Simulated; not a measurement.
Bonds to the group Y in Y-Bi(OH)2. Gas-phase values, no solvent. Each species was relaxed from one start; no search for lower structures was made at this level. In the def2 sets, heavy atoms carry core potentials. Strings in code marks are SMILES.

The numbers are results of an electronic-structure code with PBE-D3(BJ)/def2-TZVP // PBE0-D3(BJ)/def2-SVP, not measurements.

```csv
species,HOMO (eV),vertical ionisation energy (Delta-SCF) (eV),LUMO (eV)
group removed as a radical,–,–,–
"Y = methyl (`[CH3][Bi]([OH])[OH]` (O–Bi–O–H torsion 65°, O–Bi–O–H torsion -65°))",[?],9.33,-1.48
Y = isopropyl,-5.82,8.49,-1.61
Y = n-butyl (`CCC[CH2][Bi]([OH])[OH]`),-6.04,8.65,-1.51
Y = tert-butyl (`C[C](C)(C)[Bi]([OH])[OH]`),-5.54,8.10,-1.61
Y = vinyl (`C=[CH][Bi]([OH])[OH]`),-6.20,9.08,-2.05
Y = allyl (`C=C[CH2][Bi]([OH])[OH]`),-5.68,[?],[?]
Y = phenyl (`[OH][Bi]([OH])[c]1ccccc1`),-6.45,8.90,[?]
Y = trifluoromethyl,-6.79,[?],-2.22
"Y = 2,2,2-trifluoroethyl (`C(F)(F)(F)[CH2][Bi]([OH])[OH]`)",[?],9.34,[?]
Y = cyclopentyl (`[OH][Bi]([CH]1CCCC1)[OH]`),[?],8.52,-1.57
Y = but-3-enyl (`C=CC[CH2][Bi]([OH])[OH]`),-6.03,8.47,-1.62
```

Q: Complete the blanks.

A: 
- Y = methyl (`[CH3][Bi]([OH])[OH]` (O–Bi–O–H torsion 65°, O–Bi–O–H torsion -65°)), HOMO (eV): -6.40
- Y = allyl (`C=C[CH2][Bi]([OH])[OH]`), vertical ionisation energy (Delta-SCF) (eV): 8.29
- Y = allyl (`C=C[CH2][Bi]([OH])[OH]`), LUMO (eV): -1.74
- Y = phenyl (`[OH][Bi]([OH])[c]1ccccc1`), LUMO (eV): -1.97
- Y = trifluoromethyl, vertical ionisation energy (Delta-SCF) (eV): 9.73
- Y = 2,2,2-trifluoroethyl (`C(F)(F)(F)[CH2][Bi]([OH])[OH]`), HOMO (eV): -6.43
- Y = 2,2,2-trifluoroethyl (`C(F)(F)(F)[CH2][Bi]([OH])[OH]`), LUMO (eV): -1.96
- Y = cyclopentyl (`[OH][Bi]([CH]1CCCC1)[OH]`), HOMO (eV): -5.95
